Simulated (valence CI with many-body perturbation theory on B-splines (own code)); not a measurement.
Results of a calculation; reference values are marked as such.
**From CI to CI+MBPT in Fr⁵³⁺**

Level of theory: relativistic CI+MBPT: six valence electrons over a frozen Dirac-Fock core [Ar] 3d10, radial functions for each j: 9 s, 9 p, 8 d, 6 f, 3 g, 1 h, with the one-electron correlation potential Σ1, the two-electron term Σ2, the three-electron term Σ3, Breit, model QED; selected CI, second order for the rest, scaled by the run's own slope (own B-spline code, finite nucleus).

The last digits are not significant, and no measured levels were compared; by estimate large intervals hold to a few tenths of a per cent, small ones and those within an open d or f shell to about a per cent. Among the levels kept, up to 620 cm⁻¹ of a level comes from second order outside the variational space, and about a tenth of that is noise between levels of different J, which matters for small intervals.

Each rung adds one term. CI alone is the Dirac-Coulomb CI over the frozen core; QED comes last and gives the full result, which names the levels. Energies are above (4s^2 4p1/2^2 4p3/2^2) J=2 on the same rung, in eV.

Levels are named by their leading jj configuration (3d3/2^4 stands for four electrons in 3d with j = 3/2), which in mixed levels can hold well under half, so a name can repeat and another be missing. Letters in brackets count levels of one name in rising energy.

```csv
Level,CI alone,+ Σ1,+ Σ2,+ Σ3,+ Breit,Full
(4s^2 4p1/2^2 4p3/2^2) J=0,11.34,11.34,11.22,11.18,11.26,11.26
(4s^2 4p1/2^2 4p3/2 4d3/2) J=2,202.29,201.98,201.71,201.78,201.33,200.79
(4s^2 4p1/2^2 4p3/2 4d3/2) J=0,206.00,205.69,205.39,205.45,205.12,204.58
(4s^2 4p1/2^2 4p3/2 4d3/2) J=1,206.99,206.68,206.31,206.36,205.93,205.39
(4s^2 4p1/2^2 4p3/2 4d3/2) J=3,207.58,207.27,206.98,207.02,206.47,205.93
(4s^2 4p1/2 4p3/2^3) J=1,224.63,225.03,225.44,225.45,223.06,223.22
(4s^2 4p1/2 4p3/2^3) J=2,230.29,230.69,231.01,231.00,228.54,228.71
(4s^2 4p1/2^2 4p3/2 4d5/2) J=4,252.10,251.95,251.63,251.70,250.27,249.86
(4s^2 4p1/2^2 4p3/2 4d5/2) J=2,256.90,256.75,256.23,256.28,254.93,254.49
(4s^2 4p1/2^2 4p3/2 4d5/2) J=3,270.78,270.63,269.55,269.53,268.14,267.72
(4s^2 4p1/2^2 4p3/2 4d5/2) J=1,275.48,275.34,274.43,274.38,273.12,272.69
(4s 4p1/2^2 4p3/2^3) J=2,364.81,365.04,365.00,365.08,364.37,362.36
(4s 4p1/2^2 4p3/2^3) J=1,380.95,381.18,380.78,380.83,380.02,378.08
(4s^2 4p1/2^2 4d3/2^2) J=2,408.55,407.94,407.36,407.47,406.57,405.49
(4s^2 4p1/2^2 4d3/2^2) J=0,420.22,419.61,418.89,418.95,418.18,417.10
(4s^2 4p1/2 4p3/2^2 4d3/2) J=2 [a],421.18,421.27,421.43,421.53,418.63,418.27
(4s^2 4p1/2 4p3/2^2 4d3/2) J=1 [a],421.28,421.37,421.47,421.58,418.75,418.35
(4s^2 4p1/2 4p3/2^2 4d3/2) J=0,422.02,422.12,422.27,422.38,419.47,419.09
(4s^2 4p1/2 4p3/2^2 4d3/2) J=3 [a],426.29,426.38,426.48,426.57,423.54,423.18
(4s^2 4p1/2 4p3/2^2 4d3/2) J=4,431.32,431.41,431.48,431.53,428.41,428.05
(4s^2 4p1/2 4p3/2^2 4d3/2) J=2 [b],438.44,438.53,438.45,438.49,435.58,435.21
(4s^2 4p1/2 4p3/2^2 4d3/2) J=3 [b],450.02,450.12,449.23,449.22,446.24,445.87
(4s^2 4p1/2 4p3/2^2 4d3/2) J=2 [c],451.74,451.84,450.81,450.80,447.97,447.53
(4s^2 4p1/2 4p3/2^2 4d3/2) J=1 [b],453.59,453.70,452.53,452.52,449.77,449.28
(4s^2 4p3/2^4) J=0,459.30,460.11,460.79,460.77,456.01,456.32
(4s^2 4p1/2^2 4d3/2 4d5/2) J=3,461.89,461.45,460.62,460.73,458.89,457.94
(4s^2 4p1/2 4p3/2^2 4d3/2) J=1 [c],462.69,462.79,461.64,461.59,458.80,458.38
(4s^2 4p1/2^2 4d3/2 4d5/2) J=4,465.50,465.09,464.37,464.46,462.53,461.63
(4s^2 4p1/2^2 4d3/2 4d5/2) J=2,467.11,466.67,465.72,465.81,463.99,463.04
(4s^2 4p1/2 4p3/2^2 4d5/2) J=3 [a],468.92,469.17,469.29,469.41,465.64,465.39
(4s^2 4p1/2 4p3/2^2 4d5/2) J=4 [a],469.17,469.42,469.55,469.66,465.86,465.62
```

Problem. How does the ionisation energy move along the ladder, and which term matters most?

Solution. CI alone 3192.9, + Σ1 3194.5, + Σ2 3195.1, + Σ3 3194.5, + Breit 3191.8, + QED 3191.5 eV. The largest step is Breit, -2.7 eV. NIST lists 3190 ± 5 eV (theoretical).

The calculation behind this needed 14 min on one thread of Intel Xeon at 2.3 GHz. The host was shared, so the time is rough.
